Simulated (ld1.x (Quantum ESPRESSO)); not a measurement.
# iron PAW: all-electron and pseudo phase curves

iron, PAW, made with ld1.x (Quantum ESPRESSO) 7.5 (LDA (PZ), fully relativistic). Core [Ne], reference 3s2 3p6 3d6 4s2 4p0. Waves: 3s (bound): rcut 1.10, rcutus 1.15 bohr; 4s (bound): rcut 1.10, rcutus 1.15 bohr; 3p (bound): rcut 1.20, rcutus 1.30 bohr; 4p (bound, empty): rcut 1.20, rcutus 1.30 bohr; 3d (bound): rcut 1.05, rcutus 1.30 bohr; 3d channel at 3.55 Ry: rcut 1.05, rcutus 1.30 bohr. Local part: all-electron potential smoothed inside 1.30 bohr (lloc = -1). Core correction: Bessel-smoothed model core, default radius (core density twice the valence density). Augmentation charge: PSQ, inside the norm-conserving radii.

Open shells are filled in proportion to 2j + 1 (rel_dist='average').

The phase is arctan(r·u′/u) with u = r·R(r), unwrapped; energies in Ry, scanned from -9 to 5 Ry. A pole is an energy at which the radial function vanishes at the test radius. The pseudo phase is shifted by a multiple of π to meet the all-electron one at the reference energy, and phase errors are pseudo minus all-electron; the curves can meet again beyond the range given. Levels narrower than the energy grid can be missing from the lists of poles.

Problem. For each channel, where are the poles, and over which energies does the pseudopotential scatter like the atom?

Solution.

| channel | radius (bohr) | reference energy (Ry) | poles, all-electron | poles, pseudo | unbroken range about the reference energy with phases within 0.05 rad | phase error 1 Ry above the reference energy (rad) |
| --- | --- | --- | --- | --- | --- | --- |
| s | 1.40 | -0.40 | -5.81 | -5.81 | below 4.3 | +0.000 |
| p1/2 | 1.40 | -0.11 | -3.20 | -3.20 | below 4.8 | -0.000 |
| p3/2 | 1.40 | -0.10 | -3.03 | -3.04 | below 4.9 | -0.000 |
| d3/2 | 1.40 | -0.58 | 1.15 | 1.15 | the whole range | -0.000 |
| d5/2 | 1.40 | -0.57 | 1.18 | 1.18 | the whole range | -0.000 |

The ghost test of this file was not conclusive.

Phases in the d5/2 channel:

| E (Ry) | all-electron | pseudo |
| --- | --- | --- |
| -9.00 | 1.327 | 1.327 |
| -8.76 | 1.323 | 1.323 |
| -8.52 | 1.320 | 1.319 |
| -8.28 | 1.316 | 1.315 |
| -8.04 | 1.311 | 1.311 |
| -7.80 | 1.307 | 1.307 |
| -7.56 | 1.302 | 1.302 |
| -7.32 | 1.297 | 1.297 |
| -7.08 | 1.292 | 1.292 |
| -6.84 | 1.286 | 1.286 |
| -6.60 | 1.280 | 1.280 |
| -6.36 | 1.274 | 1.274 |
| -6.12 | 1.267 | 1.266 |
| -5.88 | 1.259 | 1.259 |
| -5.64 | 1.251 | 1.251 |
| -5.40 | 1.242 | 1.242 |
| -5.16 | 1.232 | 1.232 |
| -4.92 | 1.222 | 1.222 |
| -4.68 | 1.210 | 1.210 |
| -4.44 | 1.197 | 1.196 |
| -4.20 | 1.182 | 1.182 |
| -3.96 | 1.165 | 1.165 |
| -3.72 | 1.145 | 1.145 |
| -3.48 | 1.123 | 1.123 |
| -3.24 | 1.096 | 1.096 |
| -3.00 | 1.065 | 1.064 |
| -2.76 | 1.026 | 1.026 |
| -2.52 | 0.977 | 0.977 |
| -2.28 | 0.914 | 0.914 |
| -2.04 | 0.830 | 0.830 |
| -1.80 | 0.715 | 0.714 |
| -1.56 | 0.548 | 0.548 |
| -1.32 | 0.306 | 0.306 |
| -1.08 | -0.028 | -0.028 |
| -0.84 | -0.415 | -0.415 |
| -0.60 | -0.759 | -0.759 |
| -0.36 | -1.011 | -1.011 |
| -0.12 | -1.184 | -1.184 |
| 0.12 | -1.306 | -1.306 |
| 0.36 | -1.394 | -1.394 |
| 0.60 | -1.461 | -1.461 |
| 0.84 | -1.513 | -1.513 |
| 1.08 | -1.556 | -1.556 |
| 1.32 | -1.592 | -1.592 |
| 1.56 | -1.623 | -1.623 |
| 1.80 | -1.650 | -1.650 |
| 2.04 | -1.675 | -1.675 |
| 2.28 | -1.698 | -1.698 |
| 2.52 | -1.719 | -1.719 |
| 2.76 | -1.739 | -1.739 |
| 3.00 | -1.759 | -1.759 |
| 3.24 | -1.778 | -1.778 |
| 3.48 | -1.797 | -1.797 |
| 3.72 | -1.817 | -1.817 |
| 3.96 | -1.837 | -1.837 |
| 4.20 | -1.858 | -1.858 |
| 4.44 | -1.879 | -1.879 |
| 4.68 | -1.903 | -1.903 |
| 4.92 | -1.927 | -1.927 |

Time and hardware: the run behind this took 2.5 s of wall time on one thread (processor not recorded).
